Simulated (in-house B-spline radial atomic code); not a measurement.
Ca⁸⁺. Computed with a B-spline radial atomic code. Model: all-electron spherical atom, spin shells full or empty, radial basis limit, no spin-orbit coupling: exact exchange with a local potential (Slater, KLI or optimised effective potential, whose far tail is KLI's), no correlation.

The run also made RPA and GW results, which its time includes.

The Slater potential averages the orbital exchange potentials with the orbital densities as weights, KLI adds orbital constants, and the optimised effective potential minimises the exact-exchange energy among local potentials. So their energies lie above Hartree-Fock in the order OEP, KLI, Slater. All fall off as −1/r, unlike LDA and GGA exchange.

Command:
```bash
python run_gw.py task.json out
```
Settings (lengths in bohr, energies in hartree):
```
Z                      20
electrons              12
configuration          [Ne] 3s2
hamiltonian            nr
method                 slater
lmax                   9
spin_polarised         False
box_radius             7.7
intervals              65
ion_configuration      [Ne] 3s1
```

Run time, properties included: 5 s on 1 thread of Arm Neoverse N1 (shared host).

Given: hamiltonian non-relativistic; mean-field start Slater potential.

Computed: energy above Hartree-Fock 79.289 millihartree; virial ratio -E/T less 1 -0.015172.

```json
{"radius (bohr)": "0.0025", "r times exchange potential (hartree bohr)": "-0.050862"}
{"radius (bohr)": "0.00301", "r times exchange potential (hartree bohr)": "?"}
{"radius (bohr)": "0.00363", "r times exchange potential (hartree bohr)": "-0.073721"}
{"radius (bohr)": "0.00437", "r times exchange potential (hartree bohr)": "-0.088625"}
{"radius (bohr)": "0.00527", "r times exchange potential (hartree bohr)": "-0.10666"}
{"radius (bohr)": "0.00635", "r times exchange potential (hartree bohr)": "-0.12814"}
{"radius (bohr)": "0.00765", "r times exchange potential (hartree bohr)": "-0.15375"}
{"radius (bohr)": "0.00922", "r times exchange potential (hartree bohr)": "-0.18425"}
{"radius (bohr)": "0.0111", "r times exchange potential (hartree bohr)": "-0.22008"}
{"radius (bohr)": "0.0134", "r times exchange potential (hartree bohr)": "-0.26278"}
{"radius (bohr)": "0.0161", "r times exchange potential (hartree bohr)": "-0.31114"}
{"radius (bohr)": "0.0194", "r times exchange potential (hartree bohr)": "-0.36746"}
{"radius (bohr)": "0.0234", "r times exchange potential (hartree bohr)": "-0.43141"}
{"radius (bohr)": "0.0282", "r times exchange potential (hartree bohr)": "-0.50171"}
{"radius (bohr)": "0.034", "r times exchange potential (hartree bohr)": "-0.57731"}
{"radius (bohr)": "0.041", "r times exchange potential (hartree bohr)": "-0.65543"}
{"radius (bohr)": "0.0494", "r times exchange potential (hartree bohr)": "-0.73153"}
{"radius (bohr)": "0.0595", "r times exchange potential (hartree bohr)": "-0.8001"}
{"radius (bohr)": "0.0717", "r times exchange potential (hartree bohr)": "-0.85364"}
{"radius (bohr)": "0.0863", "r times exchange potential (hartree bohr)": "-0.88228"}
{"radius (bohr)": "0.104", "r times exchange potential (hartree bohr)": "-0.88084"}
{"radius (bohr)": "0.125", "r times exchange potential (hartree bohr)": "-0.86663"}
{"radius (bohr)": "0.151", "r times exchange potential (hartree bohr)": "-0.88813"}
{"radius (bohr)": "0.182", "r times exchange potential (hartree bohr)": "-0.97502"}
{"radius (bohr)": "0.219", "r times exchange potential (hartree bohr)": "-1.1042"}
{"radius (bohr)": "0.264", "r times exchange potential (hartree bohr)": "-1.2393"}
{"radius (bohr)": "0.318", "r times exchange potential (hartree bohr)": "-1.3469"}
{"radius (bohr)": "0.384", "r times exchange potential (hartree bohr)": "?"}
{"radius (bohr)": "0.462", "r times exchange potential (hartree bohr)": "-1.4005"}
{"radius (bohr)": "0.557", "r times exchange potential (hartree bohr)": "-1.2964"}
{"radius (bohr)": "0.671", "r times exchange potential (hartree bohr)": "-1.0802"}
{"radius (bohr)": "0.809", "r times exchange potential (hartree bohr)": "-0.93278"}
{"radius (bohr)": "0.974", "r times exchange potential (hartree bohr)": "-0.93122"}
{"radius (bohr)": "1.17", "r times exchange potential (hartree bohr)": "-0.96541"}
{"radius (bohr)": "1.41", "r times exchange potential (hartree bohr)": "-0.98864"}
{"radius (bohr)": "1.7", "r times exchange potential (hartree bohr)": "-0.99762"}
{"radius (bohr)": "2.05", "r times exchange potential (hartree bohr)": "-0.99974"}
```

Problem. What belongs in the row 0.00301?

Solution. r times exchange potential (hartree bohr): -0.061192.

Problem. What belongs in the row 0.384?

Solution. r times exchange potential (hartree bohr): -1.4064.

```
occupied  level (hartree)  Hartree-Fock level (hartree)
      1s          -154.24                       -155.68
      2s                ?                             ?
      2p          -19.693                       -19.564
      3s          -6.9973                       -6.8218
```

Problem. What belongs in the row 2s?

Solution. level (hartree): -22.386; Hartree-Fock level (hartree): -22.746.

| empty | level (hartree) |
| --- | --- |
| 3p | -6.2511 |
| 3d | ? |
| 4s | -3.4565 |
| 4p | -3.1814 |
| 4d | -2.8006 |

Problem. What belongs in the row 3d?

Solution. level (hartree): -5.1773.

The highest level, 3s, differs from Hartree-Fock by -4.8 eV and the deepest, 1s, by +39.4 eV: the Slater potential lacks the response part and is deeper than the optimised one throughout, so the top level comes too deep.
